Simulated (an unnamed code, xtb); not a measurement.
Worked example: BH2Cl + C2H8OSi2 → BH2(OH) + C2H7ClSi2

Species: BH2Cl `BCl`, singlet; C2H8OSi2 `C=C[SiH2][SiH2]O`, singlet; BH2(OH), singlet; C2H7ClSi2 `C=C[SiH2][SiH2]Cl`, singlet. The partners trade Cl for OH: B–Cl and Si–OH bonds give way to B–OH and Si–Cl.

Shapes, held fixed at every level: PBE0-D4/def2-TZVP. Flexible molecules stand in one conformer, not always the lowest. Programs: unnamed code, xtb 6.7.1. The zero-point and thermal change to 298 K, harmonic and unscaled (PBE0-D4/def2-TZVP), is +4.5 kJ/mol.

At CCSD(T)/CBS estimate; 1 Eh = 2625.50 kJ/mol:

| species | energy (Eh) |
| --- | --- |
| BH2Cl | -485.789093 |
| C2H8OSi2 | -734.265412 |
| BH2(OH) | -101.804136 |
| C2H7ClSi2 | -1118.274824 |

Task: Work out ΔH(298 K) of the reaction at this level.

Result: 
1. Products less reactants: (-101.804136) + (-1118.274824) − [(-485.789093) + (-734.265412)] = -0.024455 Eh = -64.2 kJ/mol.
2. With the thermal change: -64.2 + (+4.5) = -59.7 kJ/mol.

Other levels give -63.6 (PBE-D4/def2-TZVPP) to -57.9 kJ/mol (CCSD(T)/def2-TZVPP). No measured value is set beside it here. The CBS estimate extrapolates MP2 from def2-TZVPP and def2-QZVPP and adds CCSD(T) − MP2 in the triple-zeta set, cores frozen.
